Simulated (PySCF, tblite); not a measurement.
Isomers of C6H8F4. All values are computed: GFN2-xTB (tblite) harmonic vibrations without scaling, gas phase. Errors from tens to a few hundred cm⁻¹ against measured bands are possible. One conformer each.

Electronic energies: PBE0-D3(BJ)/def2-SVP at its own geometries (PySCF, gas phase).

```json
{"SMILES": "C/C=C(/CF)CC(F)(F)F", "electronic energy, lowest = 0 (kJ/mol)": "23.4"}
{"SMILES": "CC(C)(F)CC(F)=C(F)F", "electronic energy, lowest = 0 (kJ/mol)": "101.5"}
{"SMILES": "FC(F)C1[C@@H](F)CC[C@@H]1F", "electronic energy, lowest = 0 (kJ/mol)": "0.0"}
```

Task: How do GFN2-xTB zero-point energies change the relative energies?

Result: 
```tsv
SMILES	ZPE (kJ/mol)	of it from modes above 1550 cm⁻¹	electronic (kJ/mol)	with ZPE, lowest = 0 (kJ/mol)	lowest mode (cm⁻¹)	rings
FC(F)C1[C@@H](F)CC[C@@H]1F	353.0	142.9	0.0	0.0	48	1
C/C=C(/CF)CC(F)(F)F	342.2	154.4	23.4	12.5	31	0
CC(C)(F)CC(F)=C(F)F	342.4	156.2	101.5	90.9	32	0
```

The zero-point energies span 10.8 kJ/mol, from `C/C=C(/CF)CC(F)(F)F` to `FC(F)C1[C@@H](F)CC[C@@H]1F`. The order is unchanged.

Task: And how do the electronic energies of GFN2-xTB itself compare?

Result: `FC(F)C1[C@@H](F)CC[C@@H]1F` 0.0; `C/C=C(/CF)CC(F)(F)F` 80.6; `CC(C)(F)CC(F)=C(F)F` 113.5 kJ/mol, lowest = 0. Against the energies above, taken from the same isomer `FC(F)C1[C@@H](F)CC[C@@H]1F`, the largest difference is 57.2 kJ/mol. The two levels were optimised apart and needn't hold the same conformer.

Task: What do entropy and thermal enthalpy add at 298.15 K and 1 bar (rigid rotor, harmonic oscillator, one conformer each)?

Result: 
```csv
SMILES,point group,symmetry number,S (J/(mol K)),H − H(0) (kJ/mol),ZPE + H − H(0) − TS (kJ/mol)
FC(F)C1[C@@H](F)CC[C@@H]1F,C1,1,406.0,27.06,259.0
C/C=C(/CF)CC(F)(F)F,C1,1,445.1,31.42,240.9
CC(C)(F)CC(F)=C(F)F,C1,1,440.8,32.06,243.0
```

Wall times with 18 atoms in the input: PBE0-D3(BJ)/def2-SVP geometry optimisation in PySCF (3 runs), 4.4 to 5.1 min each. They ran on one thread of Arm Neoverse N1 or Arm Neoverse V1. The times give a sense of scale. The hosts were shared with other jobs, which can slow a run.
